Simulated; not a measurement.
Values are calculated unless marked as measured or tabulated.
All-electron atom: No III in [Rn] 5f14. Level of theory: scalar-relativistic Kohn-Sham, LDA (Slater exchange, VWN5 correlation), spin-unpolarised, spherical densities, point nucleus; hard spherical wall at 5 bohr (a radial shooting solver on a logarithmic mesh with Libxc functionals).

Normalised radial functions P(r) = r R(r), r in bohr:

r	4f	6s
0.001189	0.0000	0.1066
0.001373	0.0000	0.1143
0.001586	0.0000	0.1219
0.001846	0.0000	0.1299
0.002132	0.0000	0.1369
0.002463	0.0000	0.1433
0.002867	0.0000	0.1488
0.003311	0.0000	0.1525
0.003824	0.0000	0.1540
0.004451	0.0000	0.1527
0.005141	0.0001	0.1479
0.005937	0.0001	0.1388
0.006856	0.0002	0.1248
0.007982	0.0003	0.1038
0.009218	0.0005	0.0774
0.01065	0.0009	0.0446
0.01239	0.0015	0.0033
0.01431	0.0025	-0.0411
0.01653	0.0041	-0.0884
0.01924	0.0070	-0.1381
0.02222	0.0113	-0.1800
0.02567	0.0183	-0.2110
0.02964	0.0292	-0.2243
0.03451	0.0472	-0.2121
0.03985	0.0734	-0.1705
0.04603	0.1122	-0.0983
0.05358	0.1723	0.0061
0.06188	0.2532	0.1189
0.07146	0.3636	0.2246
0.0832	0.5178	0.2995
0.09608	0.7025	0.3082
0.111	0.9224	0.2384
0.1281	1.1684	0.0918
0.1492	1.4358	-0.1155
0.1723	1.6680	-0.3051
0.199	1.8461	-0.4198
0.2316	1.9402	-0.3973
0.2675	1.9170	-0.2214
0.309	1.7795	0.0652
0.3597	1.5278	0.3857
0.4154	1.2239	0.5852
0.4797	0.9022	0.5889
0.554	0.6065	0.3700
0.645	0.3570	-0.0423
0.7449	0.1924	-0.4859
0.8602	0.0916	-0.8557
1.001	0.0361	-1.0737
1.157	0.0127	-1.0943
1.336	0.0038	-0.9679
1.555	0.0009	-0.7452
1.796	0.0002	-0.5171
2.074	0.0000	-0.3198
2.395	0.0000	-0.1751
2.788	0.0000	-0.0802
3.22	0.0000	-0.0328
3.719	0.0000	-0.0113
4.329	0.0000	-0.0028
5	0.0000	0.0000

4f: eigenvalue -634.44 eV, 0 radial nodes, <r> = 0.295 bohr, 90 % of the charge inside 0.451 bohr. 6s: eigenvalue -79.566 eV, 5 radial nodes at r = 0.0125, 0.0531, 0.137, 0.300, 0.636 bohr, <r> = 1.20 bohr, 90 % of the charge inside 1.71 bohr.

Run time: the calculation behind this took 0.3 s on one thread of Intel Xeon Platinum 8259CL. The host was shared with other jobs, which can slow a run.
